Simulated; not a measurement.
Reaction (substitution at a C–C bond): `C[CH2][AlH][Br]` + `[OH][Mg][Cl]` → `C[O][Mg][Cl]` + `[CH3][AlH][Br]`

Gas-phase electronic energies from the program, PBE0-D4/def2-TZVP geometries. CCSD(T)/CBS adds triple-zeta CCSD(T) − MP2 to the extrapolated MP2 energy (def2 sets, frozen cores). Functionals use def2-TZVPP. B3LYP here is the variant with VWN-RPA as its local correlation; programs differ in this. For Br, Mg outer-core shells are correlated without core-valence functions, which leaves a few kJ/mol of doubt a bond. Scalar relativity is left out up to krypton. Each species was taken in one conformer, which may not be the lowest.

`C[CH2][AlH][Br]`:

Cartesian coordinates in Å:
```
C 1.042 -0.430 -0.695
C 0.375 0.007 0.607
Al -1.501 0.523 0.519
Br -2.560 0.481 -1.485
H 1.008 0.360 -1.449
H 2.093 -0.694 -0.544
H 0.544 -1.299 -1.130
H 0.449 -0.785 1.365
H 0.913 0.856 1.051
H -2.364 0.981 1.761
```

`[OH][Mg][Cl]`:

Cartesian coordinates in Å:
```
O -0.777 0.567 -0.696
Mg 0.338 -0.260 0.368
Cl 1.692 -1.281 1.734
H -1.252 0.974 -1.406
```

`C[O][Mg][Cl]`:

```xyz
7

C     0.265   -0.018    1.198
O    -0.033   -0.001   -0.147
Mg   -0.410    0.027   -1.854
Cl   -0.879    0.062   -3.979
H    -0.607   -0.304    1.803
H     1.067   -0.734    1.426
H     0.598    0.968    1.552
```

`[CH3][AlH][Br]`:

Z-matrix (Å, degrees):
```
C
Al 1 1.939
H 1 1.091 2 112.6
H 1 1.095 2 110.4 3 121.2
H 1 1.095 2 110.5 3 -121.3
Br 2 2.266 1 119.4 3 0.0
H 2 1.579 1 124.6 3 -179.9
```

```csv
level,ΔE (eV)
B3LYP-D4,0.37
ωB97M-V,0.42
revPBE,0.35
r2SCAN,0.38
CCSD/def2-SVP,0.30
CCSD(T)/def2-SVP,0.31
HF/def2-TZVPP,0.28
MP2/def2-QZVPP,0.50
```

(1) What does CCSD(T)/CBS give? (An estimate is asked.)

Largest T1 diagnostic among the species: 0.010.

Results:

(1) The program gave: +0.45 eV. The listed levels differ from it by -0.08, -0.03, -0.10, -0.07, -0.15, -0.14, -0.17, 0.05 eV.

From BLYP to BHLYP (50 % exact exchange), in def2-TZVPP and without D4, ΔE moves by +0.04 eV. The D4 term adds +0.05 eV with B3LYP and +0.03 eV with PBE0; it sums over pairs of atoms, weighted by their polarisabilities, and B3LYP, whose exchange is more repulsive, gets the larger term.

CCSD(T)/CBS has its own doubt, a few kJ/mol and more with outer-core shells, so smaller differences from it don't rank the levels.

Wall times of runs on species here (4 to 10 atoms): PBE0-D4/def2-TZVPP single point (4 runs), 0.65 to 2 s each on 2 to 4 threads; B3LYP-D4/def2-TZVPP single point (4 runs), 0.85 to 2.7 s each on 2 to 4 threads; wB97M-V/def2-TZVPP single point (4 runs), 2.7 to 6.5 s each on 2 to 4 threads; CCSD(T)/def2-TZVPP single point (4 runs), 2.3 to 52 s each on 2 to 4 threads, plus one NVIDIA H100 GPU for one of the runs; PBE0-D4/def2-TZVP relaxation (4 runs), 6.5 to 15 s each on 2 to 4 threads; PBE0-D4/def2-TZVP vibrational analysis (4 runs), 8.5 to 74 s each on 2 to 4 threads. They ran on various AMD EPYC, Arm Neoverse and Intel Xeon processors (where recorded). Some hosts and some GPUs were shared, and the program was a development build.
